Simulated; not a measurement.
`C[SiH](N)[SiH2]O`. Total charge 0; spin multiplicity 1.

Cartesian coordinates in Å:
```
C 1.6229 -0.2625 1.0214
Si 0.5688 0.3559 -0.3938
N 0.1364 -1.0391 -1.3534
Si -1.5582 1.0602 0.3162
O -2.4243 -0.3535 0.3424
H 1.9003 0.5645 1.6792
H 1.0827 -1.0020 1.6169
H 2.5457 -0.7208 0.6551
H 1.3383 1.3977 -1.1441
H -0.3232 -0.8834 -2.2392
H 0.8287 -1.7664 -1.4627
H -2.1926 2.0473 -0.6062
H -1.5719 1.6670 1.6762
H -1.9534 -1.0651 -0.1080
```

Problem. What are the harmonic wavenumbers in cm⁻¹ at PBE0-D4/def2-TZVP (finite differences of forces, unscaled)? (An estimate is asked.)

Solution. The program gave: 41, 109, 134, 163, 203, 244, 306, 415, 468, 480, 539, 654, 701, 722, 732, 782, 806, 833, 863, 890, 920, 967, 999, 1275, 1448, 1451, 1586, 2153, 2183, 2203, 3047, 3129, 3139, 3568, 3657, 3803.

Problem. Is this a minimum?

Solution. Yes, all 36 modes are real.

Problem. Give the ideal-gas thermochemistry at 298.15 K and 1 bar (rigid rotor, harmonic oscillator; point group C1, symmetry number 1).

Solution. Zero-point energy 272.8 kJ/mol; H(298) − E = 299.2 kJ/mol; entropy 385.6 J/(mol·K), of which translation 167.2, rotation 115.3, vibration 103.1; G(298) − E = 184.2 kJ/mol. Modes under 100 cm⁻¹ are hindered rotations or soft bends, so the harmonic entropy is rough.

Problem. And at 400, 500, 600, 800 and 1000 K?

Solution. 
```
T (K)  H − E (kJ/mol)  S (J/mol/K)  G − E (kJ/mol)
  400           315.3        431.8           142.6
  500           333.6        472.7            97.3
  600           353.9        509.6            48.2
  800           399.0        574.2           -60.4
 1000           448.4        629.3          -180.9
```

Wall times of runs on this molecule (14 atoms): PBE0-D4/def2-TZVP relaxation, 34 s; PBE0-D4/def2-TZVP vibrational analysis, 2.8 min. They ran on 4 threads of Intel Xeon Platinum 8488C. The hosts were shared, and the program was a development build.
